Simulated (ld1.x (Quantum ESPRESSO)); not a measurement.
**No: excitation energies, all-electron against ultrasoft**

ld1.x (Quantum ESPRESSO) 7.5 input, shortened:

```
&input
   title='No', zed=102., rel=1, dft='PBESOL', iswitch=3,
   config='[Rn] 5f14 6d-2 7s2 7p0'
 /
 &inputp
   pseudotype=3, tm=.true., lloc=-2, rcloc=1.80,
   nlcc=.true., new_core_ps=.true.
 /
8
6S  1  0   2.00   0.00  1.95  2.25  0.0
7S  2  0   2.00   0.00  1.95  2.25  0.0
6P  2  1   6.00   0.00  2.05  2.60  0.0
7P  3  1   0.00   0.00  2.05  2.60  0.0
6D  3  2  -2.00   0.05  1.80  2.40  0.0
6D  3  2  -2.00   1.50  1.80  2.40  0.0
5F  4  3  14.00   0.00  0.85  1.10  0.0
5F  4  3   0.00   0.40  0.85  1.10  0.0
 &test
   configts(1)='5f14 6s2 6p6 7s2 7p0'
 /
```

Energies are relative to the spin-unpolarised reference configuration 5f14 6s2 6p6 7s2 7p0; without spin polarisation the order of configurations can differ from experiment. The frozen-core shift is the all-electron ΔE with the core orbitals held at their reference shape minus the fully relaxed ΔE.

```json
{"valence configuration": "5f14 6s2 6p6 7s0 7p0", "charge": "+2", "ΔE all-electron (eV)": "19.742", "error AE − PS (meV)": "+3167", "frozen-core shift (meV)": "+16"}
{"valence configuration": "5f13 6s2 6p6 7s0 7p0", "charge": "+3", "ΔE all-electron (eV)": "48.479", "error AE − PS (meV)": "+2717", "frozen-core shift (meV)": "-32"}
{"valence configuration": "5f13 6s2 6p6 7s2 7p0", "charge": "+1", "ΔE all-electron (eV)": "12.307", "error AE − PS (meV)": "-2912", "frozen-core shift (meV)": "-51"}
{"valence configuration": "5f14 6s2 6p5 7s2 7p0", "charge": "+1", "ΔE all-electron (eV)": "30.956", "error AE − PS (meV)": "-2475", "frozen-core shift (meV)": "+67"}
{"valence configuration": "5f14 6s2 6p6 7s1.5 7p0", "charge": "+0.5", "ΔE all-electron (eV)": "2.748", "error AE − PS (meV)": "+396", "frozen-core shift (meV)": "+2.4"}
```

**Question.** What are ΔE and the potential's error for 5f14 6s2 6p6 7s1 7p0?

**Answer.** ΔE = 6.901 eV all-electron; the error (AE − PS) is +1021 meV.

**Question.** What are ΔE and the potential's error for 5f14 6s1 6p6 7s2 7p0?

**Answer.** ΔE = 70.143 eV all-electron; the error (AE − PS) is -2937 meV.

Levels in the configuration 5f14 6s2 6p6 7s1.5 7p0:

```
level  all-electron (eV)  pseudo (eV)
   5f             -9.168      -10.995
   6s            -67.489      -69.309
   6p            -29.052      -30.729
   7s             -6.878       -5.864
```

These tests converged, but a pseudo level misses the all-electron one widely, so the file describes the atom poorly there or has found another state: 5f14 6s2 6p6 7s0 7p0: empty 7s by 2.9 eV (a node warning on the way); 5f13 6s2 6p6 7s0 7p0: empty 7s by 4.4 eV; 5f13 6s2 6p6 7s2 7p0: 5f by 3.7 eV (a node warning on the way); 5f14 6s2 6p5 7s2 7p0: 5f by 3.1 eV; 5f14 6s1 6p6 7s2 7p0: 5f by 3.6 eV. A variational frozen-core shift is positive and of second order in the change. This column holds negative values, so the frozen-core run of ld1.x carries numerical noise or an error of first order here, and the column gives no more than the rough size of the effect.

A Bessel basis up to 400 Ry misses an occupied level by 2.53 Ry, so cutoffs and ghosts were not judged. The potential misses its own reference levels by up to 2.3 eV, so it is not fit for use.

Timing: the calculation behind this took 4 s (wall time) on one thread (processor not recorded).
